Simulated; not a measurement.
The numbers below are computed, except where a source is named.
The neodymium ion Nd2+, 58 electrons, occupied as [Xe] 4f3 5f1 (not the ground configuration). Code: a radial shooting solver on a logarithmic mesh with Libxc functionals. Model: Dirac Kohn-Sham, PBE, spin-unpolarised, spherical densities, finite nucleus; open shells fill j = l - 1/2 first; Fermi nuclear charge, rms radius 4.9123 fm.

Normalised radial functions P(r) = r R(r) (large component), r in bohr:

r,5s1/2,5d3/2
0.00158,0.0549,0.0000
0.002554,0.0791,0.0000
0.004095,0.1087,0.0001
0.006617,0.1394,0.0004
0.01061,0.1550,0.0014
0.01714,0.1258,0.0049
0.02749,0.0175,0.0155
0.04442,-0.1604,0.0451
0.07121,-0.2449,0.1086
0.1151,0.0027,0.1963
0.1845,0.3539,0.1969
0.2982,0.0166,-0.0427
0.478,-0.5375,-0.3265
0.7664,0.1625,-0.1332
1.239,0.9849,0.4630
1.986,0.5901,0.7315
3.209,0.0913,0.4449
5.144,0.0027,0.1095
8.314,0.0000,0.0064
13.33,0.0000,0.0000

5s1/2: eigenvalue -61.969 eV, 4 radial nodes at r = 0.0290, 0.115, 0.301, 0.717 bohr, <r> = 1.44 bohr, 90 % of the charge inside 2.06 bohr. 5d3/2 (empty): eigenvalue -19.156 eV, 2 radial nodes at r = 0.281, 0.861 bohr, <r> = 2.30 bohr, 90 % of the charge inside 3.46 bohr.

Cost: the run behind this took 0.18 s on one thread (processor not recorded).
